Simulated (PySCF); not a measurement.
Isomers of C4H9FGe, mass 149.990 u with the commonest isotopes. Computed with PySCF, PBE0-D3(BJ)/def2-SVP geometry optimisation, gas phase. One conformer each, none proved a minimum here; rigid rotors.

Task: Order these by radius of gyration √(Σ m r²/M), smallest first.
A. `[F:1][C@H:2]1[CH2:3][CH2:4][GeH2:5][CH2:6]1` with F1–C2–C3–C4 65°, C2–C3–C4–Ge5 35°, C3–C4–Ge5–C6 -10°, C4–Ge5–C6–C2 -16°
B. `[CH3:1][Ge@H:2]1[CH2:3][C@@H:4]([F:5])[CH2:6]1` with C1–Ge2–C3–C4 93°, Ge2–C3–C4–F5 -89°, C3–C4–C6–Ge2 -24°, C1–Ge2–C6–C4 -92°
C. `[CH3:1][Ge@H:2]1[CH2:3][C@H:4]([F:5])[CH2:6]1` with C1–Ge2–C3–C4 132°, Ge2–C3–C4–F5 90°, C3–C4–C6–Ge2 24°, C1–Ge2–C6–C4 -132°

Result: B (1.522 Å), A (1.552 Å), C (1.585 Å).

Task: Order these by out-of-plane moment Σ m c² = (Ia + Ib − Ic)/2, smallest first.
A. `[F:1][C@H:2]1[CH2:3][CH2:4][GeH2:5][CH2:6]1` with F1–C2–C3–C4 65°, C2–C3–C4–Ge5 35°, C3–C4–Ge5–C6 -10°, C4–Ge5–C6–C2 -16°
B. `[CH3:1][C@@H:2]1[GeH2:3][CH2:4][C@H:5]1[F:6]` with C1–C2–Ge3–C4 -96°, C2–Ge3–C4–C5 -19°, Ge3–C4–C5–F6 -90°, C1–C2–C5–C4 91°
C. `[CH3:1][Ge@H:2]1[CH2:3][C@H:4]([F:5])[CH2:6]1` with C1–Ge2–C3–C4 132°, Ge2–C3–C4–F5 90°, C3–C4–C6–Ge2 24°, C1–Ge2–C6–C4 -132°
D. `[CH3:1][Ge@H:2]1[CH2:3][C@@H:4]([F:5])[CH2:6]1` with C1–Ge2–C3–C4 93°, Ge2–C3–C4–F5 -89°, C3–C4–C6–Ge2 -24°, C1–Ge2–C6–C4 -92°
E. `[F:1][C@@H:2]1[CH2:3][CH2:4][CH2:5][GeH2:6]1` with F1–C2–C3–C4 -74°, C2–C3–C4–C5 -54°, C3–C4–C5–Ge6 36°, C4–C5–Ge6–C2 -11°

Result: E (30.95 u·Å²), C (39.42 u·Å²), A (41.27 u·Å²), B (42.31 u·Å²), D (48.98 u·Å²).

Task: Order these by rotational constant C, largest first.
A. `[CH3:1][Ge@H:2]1[CH2:3][C@@H:4]([F:5])[CH2:6]1` with C1–Ge2–C3–C4 93°, Ge2–C3–C4–F5 -89°, C3–C4–C6–Ge2 -24°, C1–Ge2–C6–C4 -92°
B. `[CH3:1][Ge@H:2]1[CH2:3][C@H:4]([F:5])[CH2:6]1` with C1–Ge2–C3–C4 132°, Ge2–C3–C4–F5 90°, C3–C4–C6–Ge2 24°, C1–Ge2–C6–C4 -132°
C. `[F:1][C@H:2]1[CH2:3][CH2:4][GeH2:5][CH2:6]1` with F1–C2–C3–C4 65°, C2–C3–C4–Ge5 35°, C3–C4–Ge5–C6 -10°, C4–Ge5–C6–C2 -16°

Result: A (1693 MHz), C (1579 MHz), B (1498 MHz).

```csv
SMILES,point group,Ia (u·Å²),Ib (u·Å²),Ic (u·Å²),κ,μa (D),μb (D),μc (D)
[CH3][Ge@H]1[CH2][C@H](F)[CH2]1,near Cs,88.42,327.69,337.26,-0.98,1.71,0.01,1.57
F[C@H]1C[CH2][GeH2][CH2]1,C1,129.46,273.16,320.09,-0.77,0.08,0.50,1.56
[CH3][Ge@H]1[CH2][C@@H](F)[CH2]1,–,133.94,262.50,298.47,-0.78,0.70,1.02,0.00
C[C@@H]1[GeH2][CH2][C@H]1F,C1,176.00,232.66,324.03,-0.07,0.54,1.29,0.98
F[C@@H]1CC[CH2][GeH2]1,C1,165.85,219.17,323.12,0.00,0.35,1.26,1.10
```

Run times: 5 timed runs behind this (PBE0-D3(BJ)/def2-SVP geometry optimisation; inputs of 15 atoms) took 62 s to 2.6 min of wall time each (median 1.7 min), on one thread of various Arm Neoverse processors. The hosts were shared with other jobs, which can slow a run.
